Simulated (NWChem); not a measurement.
```csv
,SMILES,formula,geometry optimised at
A,CO[Se]C,C2H6OSe,B3LYP/6-31G* (spherical d)
B,F/C=C(\F)OC,C3H4F2O,B3LYP/6-31G* (spherical d)
C,CC[Se]O,C2H6OSe,B3LYP/6-31G* (spherical d)
D,FC1(F)CCO1,C3H4F2O,B3LYP/6-31G* (spherical d)
```

Problem. Rank by dipole moment, lowest first, as NWChem gives it at TPSSh/def2-TZVP. Flexible species stand in one conformer each, which need not be the lowest.

Solution. A (1.87 D), C (2.14 D), B (2.69 D), D (3.36 D)
